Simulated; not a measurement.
Reactions of `S=C[SiH2]Br`.

Calculated with an electronic-structure code (gas phase, PBE0-D4/def2-TZVP geometries, no zero-point term in ΔE). CBS: MP2 limit from def2 TZ/QZ plus the TZ coupled-cluster correction, frozen cores. This one scheme is used for every species. Functionals use def2-TZVPP. For Br, Se outer-core shells are correlated without core-valence functions, which leaves a few kJ/mol of doubt a bond. Scalar relativity is left out up to krypton. Each species was taken in one conformer, which may not be the lowest.

```json
{"reaction": "`S=C[SiH2]Br` + H₂ → `[SiH3]Br` + `C=S`", "r2SCAN-D4 (kJ/mol)": "-12", "ωB97M-V (kJ/mol)": "-18", "CCSD/CBS(def2) (kJ/mol)": "-22", "CCSD(T)/CBS(def2) (kJ/mol)": "-16"}
{"reaction": "`S=C[SiH2]Br` → `C=S` + `[SiH]Br`", "r2SCAN-D4 (kJ/mol)": "208", "ωB97M-V (kJ/mol)": "186", "CCSD/CBS(def2) (kJ/mol)": "191", "CCSD(T)/CBS(def2) (kJ/mol)": "194"}
{"reaction": "`S=C[SiH2]Br` + H₂ → `[SiH3]C=S` + HBr", "r2SCAN-D4 (kJ/mol)": "81", "ωB97M-V (kJ/mol)": "76", "CCSD/CBS(def2) (kJ/mol)": "75", "CCSD(T)/CBS(def2) (kJ/mol)": "79"}
{"reaction": "`S=C[SiH2]Br` + NH₃ → `N[SiH2]C=S` + HBr", "r2SCAN-D4 (kJ/mol)": "44", "ωB97M-V (kJ/mol)": "42", "CCSD/CBS(def2) (kJ/mol)": "45", "CCSD(T)/CBS(def2) (kJ/mol)": "46"}
{"reaction": "`S=C[SiH2]Br` + `C[O][AlH2]` → `C[SiH2]Br` + `[AlH2][O]C=S`", "r2SCAN-D4 (kJ/mol)": "-99", "ωB97M-V (kJ/mol)": "-90", "CCSD/CBS(def2) (kJ/mol)": "-81", "CCSD(T)/CBS(def2) (kJ/mol)": "-82"}
{"reaction": "`S=C[SiH2]Br` + H₂S → `S=C[SiH2]S` + HBr", "r2SCAN-D4 (kJ/mol)": "33", "ωB97M-V (kJ/mol)": "35", "CCSD/CBS(def2) (kJ/mol)": "37", "CCSD(T)/CBS(def2) (kJ/mol)": "36"}
{"reaction": "`S=C[SiH2]Br` + `OBCCl` → `ClC[SiH2]Br` + `OBC=S`", "r2SCAN-D4 (kJ/mol)": "16", "ωB97M-V (kJ/mol)": "11", "CCSD/CBS(def2) (kJ/mol)": "9", "CCSD(T)/CBS(def2) (kJ/mol)": "11"}
{"reaction": "`S=C[SiH2]Br` + `BO` → `BO[SiH2]Br` + `C=S`", "r2SCAN-D4 (kJ/mol)": "-83", "ωB97M-V (kJ/mol)": "-87", "CCSD/CBS(def2) (kJ/mol)": "-91", "CCSD(T)/CBS(def2) (kJ/mol)": "-87"}
{"reaction": "`S=C[SiH2]Br` + H₂Se → `S=C[SiH2][SeH]` + HBr", "r2SCAN-D4 (kJ/mol)": "32", "ωB97M-V (kJ/mol)": "34", "CCSD/CBS(def2) (kJ/mol)": "33", "CCSD(T)/CBS(def2) (kJ/mol)": "32"}
{"reaction": "`S=C[SiH2]Br` + `C=N` → `C=N[SiH2]Br` + `C=S`", "r2SCAN-D4 (kJ/mol)": "-37", "ωB97M-V (kJ/mol)": "-39", "CCSD/CBS(def2) (kJ/mol)": "-39", "CCSD(T)/CBS(def2) (kJ/mol)": "-37"}
```

Largest T1 diagnostic: 0.018, for `[AlH2][O]C=S`.

Wall-clock times of runs on species here (2 to 9 atoms): PBE0-D4/def2-TZVPP single point (23 runs), 0.05 to 5.5 s each; r2SCAN-D4/def2-TZVPP single point (23 runs), 0.2 to 8 s each; B97M-V/def2-TZVPP single point (21 runs), 0.15 to 16 s each; PBE0-D4/def2-TZVP relaxation (23 runs), 0.15 s to 2.6 min each; CCSD(T)/def2-TZVPP single point (23 runs), 0.1 s to 2.4 min each; PBE0-D4/def2-TZVP vibrational analysis (21 runs), 0.15 s to 3 min each. They ran on 2 to 4 threads of various AMD EPYC and Arm Neoverse processors (where recorded). Some hosts were shared with other jobs. The program was a development build.
